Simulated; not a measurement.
`[OH][AlH][CH2][SeH]` + CH₃OH → `CO[CH2][AlH][OH]` + H₂Se  (substitution at a C–Se bond)

Gas-phase electronic energies from the program, PBE0-D4/def2-TZVP geometries. CCSD(T)/CBS is the MP2 limit (def2-TZVPP, def2-QZVPP) plus CCSD(T) − MP2 in def2-TZVPP, frozen cores. This one scheme is used for every species. Functionals use def2-TZVPP. For Se outer-core shells are correlated without core-valence functions, which leaves a few kJ/mol of doubt a bond. Scalar relativity is left out up to krypton. Each species was taken in one conformer, which may not be the lowest. Close contacts that the SMILES don't draw, and that count in the energies: Se···Al 2.72 Å in `[OH][AlH][CH2][SeH]`.

CCSD(T)/CBS gives +73.3 kJ/mol.

(1) Another level gave +68.5 kJ/mol. Which?
A. BHLYP/def2-TZVPP
B. r2SCAN-D4/def2-TZVPP
C. CAM-B3LYP/def2-TZVPP
D. PBE-QIDH/def2-TZVPP

Largest T1 diagnostic among the species: 0.012.

## Answers

(1) B. r2SCAN-D4 68.5, CAM-B3LYP 54.3, BHLYP 60.4, PBE-QIDH 74.3 kJ/mol.

From BLYP to BHLYP (50 % exact exchange), in def2-TZVPP and without D4, ΔE moves by +3.6 kJ/mol. In def2-TZVPP, CCSD(T) changes the Hartree–Fock value by +10.6 kJ/mol (the triples alone add +1.7 kJ/mol) and MP2 changes it by +19.3 kJ/mol.

CCSD(T)/CBS has its own doubt, a few kJ/mol and more with outer-core shells, so smaller differences from it don't rank the levels.

Wall-clock times of runs on species here (3 to 12 atoms): PBE0-D4/def2-TZVPP single point (4 runs), 0.56 to 2.5 s each; PBE0-D4/def2-TZVP vibrational analysis (4 runs), 4.5 s to 2 min each. They ran on 2 to 4 threads of various AMD EPYC, Arm Neoverse and Intel Xeon processors (where recorded). Some hosts were shared, so the times are rough. The program was a development build.
